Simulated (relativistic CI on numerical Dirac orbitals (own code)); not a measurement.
# Rn²⁸⁺: computed level list

Calculated at this level of theory: Dirac-Coulomb-Breit CI, separate exchange-only KLI orbitals for each configuration, QED by a radiative potential, unscaled Slater integrals (own radial code, finite nucleus).

Configuration list (outside the closed core [Ar] 3d10): 4s2 4p6 4d10 4f12, 4s2 4p6 4d10 4f11 5s, 4s2 4p6 4d10 4f10 5s2, 4s2 4p6 4d9 4f13, 4s2 4p6 4d10 4f11 5p, 4s2 4p6 4d10 4f10 5s 5p, 4s2 4p6 4d8 4f14, 4s2 4p5 4d10 4f13, 4s2 4p6 4d9 4f12 5s, 4s2 4p6 4d10 4f11 5f, 4s2 4p6 4d10 4f11 6s, 4s 4p6 4d10 4f13, 4s2 4p6 4d10 4f11 6p, 4s2 4p4 4d10 4f14, 4s2 4p5 4d9 4f14, 4p6 4d10 4f14. Levels of other configurations are missing.

```csv
No.,Configuration,Term,J,E (cm⁻¹),%,Next component (%)
41,4f11(2P°) 5s,3P°,0,1023521,83,17 5D°
42,4f11(2H°) 5s,3H°,6,1023996,44,24 3I°
43,4f11(2D°) 5s,3D°,2,1026370,25,24 1D°
44,4f11(2P°) 5s,3P°,1,1027585,54,23 1P°
45,4f11(2K°) 5s,3K°,6,1028225,50,32 3I°
46,4f11(2H°) 5s,3H°,5,1028249,31,23 1H°
47,4f11(2I°) 5s,3I°,7,1028636,51,31 1K°
48,4f11(4G°) 5s,5G°,2,1036355,38,23 3F°
49,4f11(4D°) 5s,5D°,4,1036511,48,14 5I°
50,4f11(2G°) 5s,3G°,4,1037188,39,23 5I°
51,4f11(2D°) 5s,3D°,1,1038623,43,21 5F°
52,4f11(4D°) 5s,3D°,2,1038627,23,21 5F°
53,4f11(2L°) 5s,3L°,9,1039419,100,
54,4f11(2H°) 5s,3H°,6,1040587,37,25 1I°
55,4f11(4I°) 5s,3I°,5,1040619,48,20 3G°
56,4f11(2I°) 5s,3I°,5,1041944,51,22 3G°
57,4f11(4G°) 5s,3G°,3,1043372,27,17 5G°
58,4f11(2L°) 5s,3L°,8,1045430,55,45 1L°
59,4f11(4D°) 5s,3D°,3,1050238,59,14 3G°
60,4f11(4G°) 5s,5G°,3,1060374,34,29 3D°
61,4f11(2G°) 5s,3G°,4,1065063,51,17 1G°
62,4f11(2D°) 5s,3D°,2,1067418,33,27 1D°
63,4f11(2H°) 5s,3H°,4,1069222,77,13 1G°
64,4f11(4G°) 5s,3G°,3,1070464,43,22 3F°
65,4f11(2H°) 5s,3H°,5,1071506,44,34 1H°
66,4f11(4D°) 5s,5D°,1,1073408,30,26 3D°
67,4f11(2P°) 5s,3P°,2,1074161,29,19 3F°
68,4f11(2I°) 5s,3I°,7,1075649,50,25 3K°
69,4f11(2K°) 5s,3K°,6,1077368,36,32 1I°
70,4f11(2L°) 5s,3L°,7,1093170,82,12 1K°
```

Energies count from the lowest computed level; ° marks odd parity. Percentages are summed over parent terms; the parents shown are those of the largest component, closed shells are left out there.

The mean weight of the leading LS term, summed over parents, in these 30 levels is 47 %, and that of the leading jj configuration (from the same eigenvectors) 80 %, so jj coupling describes them better and the LS labels are nominal.

At this charge energies of transitions that change n are usually good to better than 1 %, and those within a shell (Δn = 0) to a few per cent. Terms inside the open d or f shell come out 10 to 20 % too wide with unscaled integrals.

LS names give the leading component of a level, which can be under half, so a name can repeat, a term be missing and a line seem to break the LS rules.

The run behind this took 3 s on one thread (processor not recorded).
